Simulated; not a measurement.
A nudged elastic band was laid between two geometries of CH$_{8}$AlFN$_{2}$Si (14 atoms, charge 0, multiplicity 1).

Theory: RKS PBE-D4/def2-SVP.

* movable images: 9
* climbing image: yes
* spring: 5.0 eV/Å²
* optimiser: quadratic models (default)
* start path: through a guess of the saddle point
* force threshold: 0.05 eV/Å
* iteration limit: 60
* end points: relaxed

Image 0:

```xyz
14
Properties=species:S:1:pos:R:3
N 1.607 0.577 -0.842
C 0.549 0.101 -0.036
F 0.726 0.437 1.370
Si 0.436 -1.832 -0.023
N -0.693 0.721 -0.405
Al -2.021 1.288 0.689
H 1.667 1.604 -0.804
H 2.513 0.172 -0.584
H -0.609 -2.218 0.983
H 1.759 -2.454 0.346
H 0.027 -2.321 -1.386
H -0.750 0.857 -1.419
H -3.158 2.086 -0.100
H -2.067 0.952 2.241
```

Image 10:

```xyz
14
Properties=species:S:1:pos:R:3
N 1.640 0.644 -0.915
C 0.664 0.328 0.108
F 1.306 0.689 1.342
Si 0.370 -1.580 0.343
N -0.494 1.119 -0.112
Al -2.234 0.877 0.309
H 2.511 0.115 -0.779
H 1.267 0.418 -1.845
H -0.405 -1.946 1.576
H 1.748 -2.179 0.435
H -0.316 -2.143 -0.875
H -0.193 2.052 -0.434
H -3.181 2.131 0.046
H -2.694 -0.556 0.830
```

Question: Which bonds break or form, and what moves?

Answer: No bond is made or broken. The height of N1 over the plane of its neighbours goes from 0.35 to 0.37 Å.

Question: Give the energies along the band, and the barrier.

Answer: The run converged. The highest image is number 7 of 0 to 10, 24.9 kJ/mol above the first end and 10.2 kJ/mol above the last; the last end lies 14.8 kJ/mol above the first. A vibrational analysis at the climbing image gives one clearly imaginary mode, 274i cm⁻¹: a first-order saddle point.

```csv
image,path coordinate (Å),energy (kJ/mol),height of N1 over the plane of its neighbours (Å)
0,0.00,0.0,0.35
1,0.37,0.4,0.35
2,0.74,1.5,0.35
3,1.12,3.9,0.35
4,1.49,8.7,0.36
5,1.86,15.9,0.37
6,2.23,22.5,0.38
7,2.61,24.9,0.39
8,3.49,18.8,0.38
9,4.37,16.0,0.37
10,5.25,14.8,0.37
```

Question: What is the geometry of the highest image?

Answer: 
```xyz
14
Properties=species:S:1:pos:R:3
N 1.594 0.664 -0.993
C 0.570 0.252 -0.042
F 1.016 0.696 1.258
Si 0.400 -1.670 0.144
N -0.670 0.887 -0.351
Al -2.186 1.019 0.635
H 2.391 1.031 -0.458
H 1.944 -0.126 -1.548
H -0.772 -2.007 1.021
H 1.664 -2.251 0.717
H 0.185 -2.247 -1.231
H -0.506 1.568 -1.104
H -3.249 2.069 0.074
H -2.395 0.085 1.906
```

Question: What are the harmonic wavenumbers there?

Answer: 274i, 77, 125, 165, 170, 214, 245, 372, 395, 446, 503, 573, 586, 615, 628, 635, 731, 770, 822, 847, 875, 905, 912, 1051, 1181, 1216, 1304, 1551, 1893, 1913, 2151, 2168, 2185, 3424, 3442, 3513 cm⁻¹.

Time of the run: 5.4 min on 2 threads of AMD EPYC 9R45 96-Core Processor (Zen 5) (shared host), peak memory 0.21 GiB.
